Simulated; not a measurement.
The numbers below are computed, except where a source is named.
Q: Valence configurations of the polonium ion Po+. Level of theory: scalar-relativistic Kohn-Sham, LDA (Slater exchange, Perdew-Wang correlation), spin-polarised, spherical densities, point nucleus; open shells are filled with parallel spins first (spin-orbit coupling, left out, can overturn this in heavy ions) (a radial shooting solver on a logarithmic mesh with Libxc functionals). Order these by energy: [Xe] 4f13 5d10 6s2 6p4; [Xe] 4f14 5d10 6s1.5 6p3.5; [Xe] 4f12 5d10 6s2 6p5; [Xe] 4f14 5d8 6s2 6p5; [Hg] 6p3; [Xe] 4f14 5d9 6s1 6p5; [Xe] 4f14 5d9 6s2 6p4; [Xe] 4f14 5d9 6p6; [Xe] 4f14 5d10 6p5; [Xe] 4f13.5 5d10 6s2 6p3.5.

A: From the lowest, in eV above it: [Hg] 6p3 0.000; [Xe] 4f14 5d10 6s1.5 6p3.5 6.122; [Xe] 4f14 5d10 6p5 25.951; [Xe] 4f14 5d9 6s2 6p4 30.852; [Xe] 4f14 5d9 6s1 6p5 43.873; [Xe] 4f14 5d9 6p6 58.060; [Xe] 4f14 5d8 6s2 6p5 64.617; [Xe] 4f13.5 5d10 6s2 6p3.5 87.209; [Xe] 4f13 5d10 6s2 6p4 179.09; [Xe] 4f12 5d10 6s2 6p5 377.20. NIST lists [Hg] 6p3 as the ground configuration; this level of theory agrees among the configurations tried. The energies are those of spherical high-spin densities, not of single terms.

Run times: 10 timed runs behind this took 0.34 to 0.47 s of wall time each (median 0.37 s), on one thread (processor not recorded).
